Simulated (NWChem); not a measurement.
System meant: GaH5SO2; SMILES of its parts S.[OH][GaH][OH]

Here is an NWChem input.

```
start job
memory heap 200 mb stack 900 mb global 1100 mb
geometry units angstroms noautoz
  Ga    -0.007348    -0.591902     0.481156
  H      0.153959    -0.813604     2.020065
  O      1.110259    -1.144515    -0.842033
  H      1.981103    -1.421417    -0.504756
  O     -1.699985    -0.405976    -0.281228
  H     -1.745672    -0.882495    -1.132296
  S     -0.044087     2.032564     0.029980
  H      0.645515     1.748813    -1.111504
  H     -1.154167     1.264957    -0.406063
end
basis spherical
  Ga library def2-svp
  H library def2-svp
  O library def2-svp
  S library def2-svp
end
dft
  xc pbe0
  iterations 4
  mulliken
end
task dft energy
```

End of the output:

```
    Atom       Charge   Shell Charges
 -----------   ------   -------------------------------------------------------
    1 Ga  31    30.88   2.00  2.00  1.93  0.65  0.29  5.99  5.84  1.02  0.62  7.80  2.04  0.72
    2 H    1     1.08   0.59  0.47  0.02
    3 O    8     8.24   1.97  0.89  0.62  2.67  2.08  0.01
    4 H    1     0.91   0.56  0.17  0.18
    5 O    8     8.24   1.97  0.89  0.62  2.67  2.08  0.01
    6 H    1     0.91   0.55  0.17  0.18
    7 S   16    15.81   2.00  1.95  0.98  0.66  5.81  1.88  2.48  0.06
    8 H    1     0.98   0.60  0.30  0.08
    9 H    1     0.94   0.53  0.30  0.11

 center of mass
 --------------
 x =  -0.01155525 y =  -0.05686723 z =   0.05726644

 moments of inertia (a.u.)
 ------------------
         795.795146796245           0.000000000000           0.000000000000
           0.000000000000         379.447965728394          -0.000000000000
           0.000000000000          -0.000000000000         938.104823520306

     Multipole analysis of the density
     ---------------------------------

     L   x y z        total         alpha         beta         nuclear
     -   - - -        -----         -----         ----         -------
     0   0 0 0     -0.000000    -34.000000    -34.000000     68.000000

     1   1 0 0      0.567449      0.283725      0.283725      0.000000
     1   0 1 0      0.009119      0.004560      0.004560      0.000000
     1   0 0 1     -0.152964     -0.076482     -0.076482     -0.000000

     2   2 0 0    -31.032422    -87.963966    -87.963966    144.895511
     2   1 1 0      0.010767      1.431752      1.431752     -2.852736
     2   1 0 1      1.630860      0.043720      0.043720      1.543420
     2   0 2 0    -30.943141   -190.191956   -190.191956    349.440771
     2   0 1 1     -1.702805      0.074388      0.074388     -1.851581
     2   0 0 2    -31.383177    -51.016297    -51.016297     70.649417

 ------------------------------------------------------------------------
 dft energy failed                                                                                  0
 ------------------------------------------------------------------------
 ------------------------------------------------------------------------
  current input line :
    25: task dft energy
 ------------------------------------------------------------------------
 ------------------------------------------------------------------------
 This type of error is most commonly associated with calculations not reaching convergence criteria
 ------------------------------------------------------------------------
 For more information see the NWChem manual at https://nwchemgit.github.io

0:dft energy failed:Received an Error in Communication
```

Problem. Can this run be used? If not, why, and what is the fix?

Solution. The run did not converge; its last values are not results. Cause: the SCF was allowed too few iterations. This input runs:
```
start job
memory heap 200 mb stack 900 mb global 1100 mb
geometry units angstroms noautoz
  Ga    -0.007348    -0.591902     0.481156
  H      0.153959    -0.813604     2.020065
  O      1.110259    -1.144515    -0.842033
  H      1.981103    -1.421417    -0.504756
  O     -1.699985    -0.405976    -0.281228
  H     -1.745672    -0.882495    -1.132296
  S     -0.044087     2.032564     0.029980
  H      0.645515     1.748813    -1.111504
  H     -1.154167     1.264957    -0.406063
end
basis spherical
  * library def2-svp
end
dft
  xc pbe0
  iterations 150
  mulliken
end
task dft energy
```
It converges to -2475.50977 Ha (PBE0/def2-SVP).
